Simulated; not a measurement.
Compare A (`CBC=O`) with its isomer B (`OC1BC1`).

Gas-phase electronic energies from the program, PBE0-D4/def2-TZVP geometries. CBS: MP2 limit from def2 TZ/QZ plus the TZ coupled-cluster correction, frozen cores. DFT in def2-TZVPP. B3LYP here is the variant with VWN-RPA as its local correlation; programs differ in this. Each species was taken in one conformer, which may not be the lowest.

Question: Which is lower in electronic energy at CCSD(T)/CBS, and by how much? (Estimate.)

Answer: The calculation gave: A, by 28.4 kcal/mol.

Question: Give E(B) − E(A) in kcal/mol with B3LYP-D4, ωB97M-V, PBE-D4, PBE0-D4, MP2/def2-TZVPP, CCSD(T)/def2-SVP, B3LYP. (Best estimate.)

Answer: the program gave: B3LYP-D4 30.8, ωB97M-V 27.0, PBE-D4 27.4, PBE0-D4 25.4, MP2/def2-TZVPP 28.0, CCSD(T)/def2-SVP 32.9, B3LYP 30.9. None reverses the order clearly.

Question: Does the order hold for the free energy at 298.15 K (harmonic terms from PBE0-D4)? (Best estimate.)

Answer: The calculation gave: Yes: G(B) − G(A) = +30.9 kcal/mol, for one conformer each.

Largest T1 diagnostic: 0.016.

In def2-TZVPP, CCSD(T) changes the Hartree–Fock value by −4.1 kcal/mol (the triples alone add +0.3 kcal/mol) and MP2 changes it by −5.8 kcal/mol. From PBE to PBE0 (25 % exact exchange), in def2-TZVPP and without D4, E(B) − E(A) moves by −2.1 kcal/mol.

Wall times of runs on species here (9 atoms): PBE-D4/def2-TZVPP single point (2 runs), 2.6 to 5.5 s each; CCSD(T)/def2-SVP single point (2 runs), 2.8 to 11 s each; wB97M-V/def2-TZVPP single point (2 runs), 10 to 29 s each; PBE0-D4/def2-TZVP vibrational analysis (2 runs), 1.7 to 5.1 min each. They ran on 2 threads of AMD EPYC 7571 or Arm Neoverse V1. The hosts were shared, and the program was a development build.
